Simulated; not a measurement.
The numbers below are computed, except where a source is named.
Q: Pa I, configuration [Rn] 5f2 6d1 7s2 (the NIST ground configuration). Level of theory: Dirac Kohn-Sham, PBEsol, spin-unpolarised, spherical densities, finite nucleus; open shells fill j = l - 1/2 first; Fermi nuclear charge, rms radius 5.6995 fm (a radial shooting solver on a logarithmic mesh with Libxc functionals). Some entries of the table are withheld. Estimate them.

orbital  occ.  eigenvalue (eV)  <1/r> (bohr^-1)  r(max) (bohr)
1s1/2       2        -112592.3              (1)       0.008293
2s1/2       2        -20942.28            30.29        0.04940
2p1/2       2        -20208.05            30.28        0.03533
2p3/2       4        -16584.97            22.50        0.04413
3s1/2       2        -5265.394            11.04         0.1393
3p1/2       2              (2)            10.95         0.1290
3p3/2       4              (3)            8.901         0.1465
3d3/2       4        -3548.682            8.805         0.1128
3d5/2       6        -3378.747            8.385         0.1174
4s1/2       2        -1330.379            4.730            (4)
4p1/2       2        -1177.616            4.623         0.3063
4p3/2       4        -961.8054            3.915         0.3405
4d3/2       4        -715.6732            3.734         0.3284
4d5/2       6        -675.8449            3.587         0.3383
4f5/2       6        -352.5829            3.315         0.2886
4f7/2       8        -342.3158            3.260         0.2930
5s1/2       2        -292.3956            2.089         0.6475
5p1/2       2        -233.5036            1.978         0.6670
5p3/2       4        -183.1887            1.717         0.7391
5d3/2       4         -96.6703            1.491         0.8028
5d5/2       6         -89.2547            1.436         0.8268
6s1/2       2         -45.1433           0.8782          1.387
6p1/2       2         -28.3149           0.7747            (5)
6p3/2       4         -20.1650           0.6653            (6)
7s1/2       2          -4.1301           0.3030          3.571
6d3/2       1          -2.5774           0.4019          2.417
5f5/2       2          -2.4131              (7)          1.106
6d5/2       0          -2.1226           0.3765          2.549
5f7/2       0          -1.7234              (8)          1.129

A: 
(1) 1s1/2 <1/r> (bohr^-1): 120.1
(2) 3p1/2 eigenvalue (eV): -4926.996
(3) 3p3/2 eigenvalue (eV): -4094.797
(4) 4s1/2 r(max) (bohr): 0.3103
(5) 6p1/2 r(max) (bohr): 1.517
(6) 6p3/2 r(max) (bohr): 1.712
(7) 5f5/2 <1/r> (bohr^-1): 0.8581
(8) 5f7/2 <1/r> (bohr^-1): 0.8289

Time and hardware: the run behind this took 0.24 s (wall time) on one thread (processor not recorded).
